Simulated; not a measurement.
Born–Oppenheimer molecular dynamics of Cl₂FGeH (5 atoms, charge 0, multiplicity 1). It starts from a relaxed structure.

These are results of RKS B3LYP-D4/def2-SVP, not measurements.

```
ensemble        : NVT, Nosé–Hoover chain
time step       : 1 fs
steps asked     : 250
set temperature : 400 K
thermostat      : time constant 100 fs, chain length 3 (defaults)
seed            : 590237
```

Frames 10 fs apart, positions in Å.

Velocities at 0 fs (Å/ps):

```
Ge 2.11 0.94 1.22
F 2.37 -1.95 -7.64
Cl -3.81 -0.90 2.45
Cl -1.31 -0.21 -0.73
H -16.68 8.21 -4.86
```

```xyz
5
Properties=species:S:1:pos:R:3 time_fs=0 energy_less_start_eV=0.000 T=400
Ge -0.005 -0.009 -0.057
F 0.016 0.027 1.674
Cl 2.038 0.024 -0.708
Cl -0.998 1.777 -0.709
H -0.734 -1.272 -0.515
5
Properties=species:S:1:pos:R:3 time_fs=10 energy_less_start_eV=0.110 T=117
Ge 0.013 0.000 -0.051
F 0.040 0.008 1.620
Cl 2.004 0.015 -0.685
Cl -1.010 1.775 -0.716
H -0.830 -1.167 -0.538
5
Properties=species:S:1:pos:R:3 time_fs=20 energy_less_start_eV=0.067 T=230
Ge 0.015 0.009 -0.064
F 0.065 -0.009 1.656
Cl 1.995 0.005 -0.671
Cl -1.020 1.776 -0.721
H -0.790 -1.213 -0.548
5
Properties=species:S:1:pos:R:3 time_fs=30 energy_less_start_eV=0.091 T=173
Ge -0.001 0.016 -0.079
F 0.086 -0.022 1.714
Cl 2.021 -0.003 -0.670
Cl -1.028 1.778 -0.724
H -0.662 -1.285 -0.522
5
Properties=species:S:1:pos:R:3 time_fs=40 energy_less_start_eV=0.073 T=227
Ge -0.021 0.018 -0.073
F 0.094 -0.025 1.705
Cl 2.064 -0.008 -0.677
Cl -1.034 1.781 -0.726
H -0.680 -1.281 -0.512
5
Properties=species:S:1:pos:R:3 time_fs=50 energy_less_start_eV=0.089 T=196
Ge -0.031 0.013 -0.052
F 0.088 -0.018 1.642
Cl 2.099 -0.008 -0.685
Cl -1.040 1.785 -0.725
H -0.832 -1.213 -0.535
5
Properties=species:S:1:pos:R:3 time_fs=60 energy_less_start_eV=0.138 T=75
Ge -0.030 0.006 -0.048
F 0.075 -0.004 1.625
Cl 2.106 -0.007 -0.689
Cl -1.042 1.789 -0.721
H -0.874 -1.162 -0.539
5
Properties=species:S:1:pos:R:3 time_fs=70 energy_less_start_eV=0.036 T=357
Ge -0.017 0.001 -0.069
F 0.059 0.013 1.687
Cl 2.081 -0.006 -0.688
Cl -1.038 1.792 -0.713
H -0.753 -1.252 -0.527
5
Properties=species:S:1:pos:R:3 time_fs=80 energy_less_start_eV=0.107 T=199
Ge 0.004 -0.003 -0.086
F 0.036 0.033 1.723
Cl 2.038 -0.003 -0.684
Cl -1.029 1.789 -0.701
H -0.619 -1.347 -0.512
5
Properties=species:S:1:pos:R:3 time_fs=90 energy_less_start_eV=0.065 T=330
Ge 0.021 -0.007 -0.079
F 0.006 0.054 1.676
Cl 2.004 0.005 -0.686
Cl -1.014 1.777 -0.688
H -0.656 -1.299 -0.515
5
Properties=species:S:1:pos:R:3 time_fs=100 energy_less_start_eV=0.137 T=175
Ge 0.024 -0.011 -0.060
F -0.023 0.073 1.605
Cl 2.002 0.015 -0.698
Cl -0.997 1.762 -0.676
H -0.794 -1.205 -0.536
5
Properties=species:S:1:pos:R:3 time_fs=110 energy_less_start_eV=0.065 T=386
Ge 0.008 -0.017 -0.059
F -0.048 0.090 1.632
Cl 2.032 0.026 -0.720
Cl -0.981 1.755 -0.669
H -0.806 -1.232 -0.549
```

Of the whole run (250 fs, mean temperature of the second half 386 K): The conserved energy stayed within 0.2 meV per atom of its start (net change 0.086 meV per atom), so the integration is sound. A run of 0.25 ps of so small a system gives no equilibrium averages.

Run time: 8.8 min on 2 threads of Arm Neoverse V1 (shared host), peak memory 0.18 GiB.
